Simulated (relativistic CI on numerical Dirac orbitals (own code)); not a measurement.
# At L: computed level list

These numbers are calculated, not measured: Dirac-Coulomb-Breit CI, separate exchange-only KLI orbitals for each configuration, model QED, unscaled Slater integrals (own radial code, finite nucleus).

Configurations in the expansion (outside the closed core [Ar] 3d10): 4s²4p⁶, 4s²4p⁵4d, 4s²4p⁵4f, 4s4p⁶4d, 4s4p⁶4f, 4p⁶4d4f, 4s²4p⁵5s, 4p⁶4d², 4p⁵4d³, 4p⁵4d²4f, 4p⁵4d²5s, 4p⁶4f², 4p⁵4d4f², 4p⁵4f³, 4p⁵4f²5s. Double excitations out of closed p, d and f shells are left out; levels of such configurations are missing from the list, as are those of other unlisted configurations, and high levels can miss mixing partners.

```csv
No.,Configuration,Term,J,E (eV),%,Lifetime (s),jj configuration (%)
1,4s²4p⁶,¹S,0,0.00,100,,closed (100)
2,4s²4p⁵4d,³P°,0,187.85,100,,4p3/2^3 4d3/2 (100)
3,4s²4p⁵4d,³P°,1,194.40,69,8.98e-11,4p3/2^3 4d3/2 (96)
4,4s²4p⁵4d,³F°,3,197.22,56,3.00e-02,4p3/2^3 4d3/2 (100)
5,4s²4p⁵4d,³D°,2,199.07,53,1.80e-03,4p3/2^3 4d3/2 (100)
6,4s²4p⁵4d,³F°,4,233.29,100,3.61e-06,4p3/2^3 4d5/2 (100)
7,4s²4p⁵4d,¹D°,2,236.48,47,2.26e-06,4p3/2^3 4d5/2 (100)
8,4s²4p⁵4d,³D°,3,243.15,70,2.07e-06,4p3/2^3 4d5/2 (100)
9,4s²4p⁵4d,¹P°,1,264.39,50,6.61e-13,4p3/2^3 4d5/2 (93)
10,4s²4p⁵4d,³F°,2,389.87,73,1.40e-08,4p1/2 4p3/2^4 4d3/2 (100)
11,4s²4p⁵4d,¹P°,1,415.22,49,1.88e-13,4p1/2 4p3/2^4 4d3/2 (97)
12,4s²4p⁵4d,³P°,2,431.48,45,1.38e-08,4p1/2 4p3/2^4 4d5/2 (100)
13,4s²4p⁵4d,³F°,3,434.61,42,1.32e-08,4p1/2 4p3/2^4 4d5/2 (100)
14,4s²4p⁵4f,³D,1,463.79,94,2.57e-12,4p3/2^3 4f5/2 (94)
15,4s²4p⁵4f,³D,2,471.12,69,1.90e-12,4p3/2^3 4f5/2 (80)
16,4s²4p⁵4f,³G,4,474.16,56,1.30e-12,4p3/2^3 4f5/2 (100)
17,4s²4p⁵4f,³F,3,477.97,55,1.27e-12,4p3/2^3 4f5/2 (96)
18,4s²4p⁵4f,³G,5,482.68,100,1.74e-12,4p3/2^3 4f7/2 (100)
19,4s²4p⁵4f,¹F,3,485.56,50,1.95e-12,4p3/2^3 4f7/2 (95)
20,4s²4p⁵4f,³F,4,491.15,70,1.65e-12,4p3/2^3 4f7/2 (100)
21,4s²4p⁵4f,¹D,2,492.87,63,1.94e-12,4p3/2^3 4f7/2 (81)
22,4s4p⁶4d,³D,1,541.81,94,2.39e-13,4s 4d3/2 (94)
23,4s4p⁶4d,³D,2,544.24,68,2.74e-13,4s 4d3/2 (95)
24,4s4p⁶4d,³D,3,578.28,97,2.91e-13,4s 4d5/2 (97)
25,4s4p⁶4d,¹D,2,588.40,72,2.90e-13,4s 4d5/2 (97)
26,4s²4p⁵4f,³G,3,668.77,72,1.29e-12,4p1/2 4p3/2^4 4f5/2 (100)
27,4s²4p⁵4f,³F,2,677.00,44,1.20e-12,4p1/2 4p3/2^4 4f5/2 (99)
28,4s²4p⁵4f,³D,3,682.01,51,1.22e-12,4p1/2 4p3/2^4 4f7/2 (98)
29,4s²4p⁵4f,³G,4,682.39,40,1.74e-12,4p1/2 4p3/2^4 4f7/2 (100)
30,4s4p⁶4f,³F°,2,816.42,100,2.60e-13,4s 4f5/2 (100)
31,4s4p⁶4f,³F°,3,818.30,79,2.50e-13,4s 4f5/2 (94)
32,4s4p⁶4f,³F°,4,827.60,100,2.61e-13,4s 4f7/2 (100)
33,4s4p⁶4f,¹F°,3,832.47,79,2.64e-13,4s 4f7/2 (94)
34,4s²4p⁵5s,³P°,2,1001.01,100,1.07e-10,4p3/2^3 5s (100)
35,4s²4p⁵5s,¹P°,1,1003.41,66,1.11e-13,4p3/2^3 5s (100)
36,4p⁶4d²,³F,2,1081.95,73,,4d3/2^2 (99)
37,4p⁶4d²,³P,0,1093.29,69,,4d3/2^2 (98)
38,4p⁶4d²,³F,3,1120.87,99,,4d3/2 4d5/2 (99)
39,4p⁶4d²,³P,2,1126.12,50,,4d3/2 4d5/2 (99)
40,4p⁶4d²,¹G,4,1127.81,71,,4d3/2 4d5/2 (98)
41,4p⁶4d²,³P,1,1127.94,99,,4d3/2 4d5/2 (99)
42,4p⁶4d²,³F,4,1164.01,71,,4d5/2^2 (98)
43,4p⁶4d²,¹D,2,1168.23,47,,4d5/2^2 (99)
44,4p⁶4d²,¹S,0,1180.56,69,,4d5/2^2 (98)
45,4s²4p⁵5s,³P°,0,1197.92,100,1.05e-10,4p1/2 4p3/2^4 5s (100)
```

Energies count from the lowest computed level; ° marks odd parity; lifetimes are radiative, by E1, M1, E2, M2, E3 decay to levels of this space only; some are left blank where a channel outside the calculation adds to the decay or the decay crosses a small, uncertain gap. Filled j subshells are mostly left out of the jj labels.

The mean weight of the leading LS term, summed over parents, in these 45 levels is 72 %, and that of the leading jj configuration (from the same eigenvectors) 98 %, so jj coupling describes them better and the LS labels are nominal.

At this charge energies of transitions that change n are usually good to better than 1 %, and those within a shell (Δn = 0) to a few per cent.

LS names give the leading component of a level, which can be under half, so a name can repeat, a term be missing and a line seem to break the LS rules.

Timing: the run behind this needed 2 s (wall time) on one thread of Arm Neoverse N1. The host was shared, so the time is rough.
